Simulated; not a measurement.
Lr LXXXV, 19 electrons, occupied as [Ar] 3d1. Calculated with a radial shooting solver on a logarithmic mesh with Libxc functionals: scalar-relativistic Kohn-Sham, PBEsol, spin-polarised, spherical densities, finite nucleus; open shells are filled with parallel spins first (spin-orbit coupling, left out, can overturn this in heavy ions); Fermi nuclear charge, rms radius 5.95 fm (estimated from 0.836 A^(1/3) + 0.57 fm). Some entries of the table are withheld. Estimate them.

| orbital | occ. | eigenvalue (eV) | <1/r> (bohr^-1) | <r> (bohr) |
|---|---|---|---|---|
| 1s up | 1 | -161504.0 | 153.0 | 0.01143 |
| 1s down | 1 | -161503.9 | 153.0 | 0.01143 |
| 2s up | 1 | -37695.53 | 36.36 | 0.04764 |
| 2s down | 1 | -37687.76 | 36.37 | 0.04763 |
| 2p up | 3 | -31453.71 | 28.18 | 0.04594 |
| 2p down | 3 | -31446.54 | 28.18 | 0.04592 |
| 3s up | 1 | -14655.55 | 13.94 | 0.1185 |
| 3s down | 1 | -14644.41 | 13.93 | 0.1185 |
| 3p up | 3 | -12892.15 | 11.67 | (1) |
| 3p down | 3 | -12881.70 | 11.67 | (2) |
| 3d up | 1 | -11827.37 | 10.67 | 0.1107 |
| 3d down | 0 | -11814.13 | 10.67 | 0.1108 |
| 4s up | 0 | -7614.251 | 7.097 | 0.2261 |
| 4s down | 0 | -7610.069 | 7.093 | 0.2262 |
| 4p up | 0 | -6918.655 | 6.218 | 0.2371 |
| 4p down | 0 | -6914.787 | 6.215 | 0.2372 |

Answer. 
(1) 3p up <r> (bohr): 0.1230
(2) 3p down <r> (bohr): 0.1230

Time and hardware: the run behind this took 0.13 s of wall time on one thread (processor not recorded).
